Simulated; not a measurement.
An input meant for fac-W(N2)3(CO)3 (WC3N6O3) (charge 0, singlet).

```yaml
crystal:
  periodic: [false, false, false]
  atoms:
    - {symbol: W, position_ang: [-0.030411, -0.030750, -0.030973]}
    - {symbol: N, position_ang: [0.003270, 0.013018, 3.985180]}
    - {symbol: N, position_ang: [0.020345, 0.034843, 6.114939]}
    - {symbol: C, position_ang: [-0.042864, -0.053383, -3.851825]}
    - {symbol: O, position_ang: [-0.064777, -0.081612, -6.049194]}
    - {symbol: N, position_ang: [3.984763, 0.046346, 0.039749]}
    - {symbol: N, position_ang: [6.114012, 0.086432, 0.076184]}
    - {symbol: C, position_ang: [-3.850677, -0.084554, -0.078575]}
    - {symbol: O, position_ang: [-6.047455, -0.130208, -0.120962]}
    - {symbol: N, position_ang: [-0.003606, 3.985248, 0.029717]}
    - {symbol: N, position_ang: [0.009449, 6.114919, 0.060767]}
    - {symbol: C, position_ang: [-0.036731, -3.851494, -0.069045]}
    - {symbol: O, position_ang: [-0.055299, -6.048767, -0.105980]}
basis:
  gaussian: {orbitals: def2-mTZVP, fitting: {mean_field: cc-pVTZ-jkfit}}
hamiltonian: {xc: {name: HF}}
correlation: {method: ccsd_t, electrons: outside_noble_gas}
scf: {omitted_lower_state_checks: [starts]}
```

```sh
$ dft run in.yaml --threads 2 --pin off --events-out ev --progress --plain --max-ram 32768MiB --backend cuda --devices 0, --max-vram 18GiB
```

It prints (some lines left out):

```
Functional definition: HF
  name "HF"
  cite "Fock, Z. Phys. 61, 126 (1930) doi:10.1007/BF01340294"
  parent pbe
  exchange = exact_x
  correlation = 0
these checks for a lower state are left out or cut short: starts
Error: [file] the basis set cc-pVTZ-JKFIT has no functions for W
```

Run time 4.2 s (2 threads of AMD EPYC 7R13 on a shared host and a share (18 GiB) of an NVIDIA H100 80GB HBM3).

In the def2 sets W takes a core potential; there is no spin–orbit coupling.
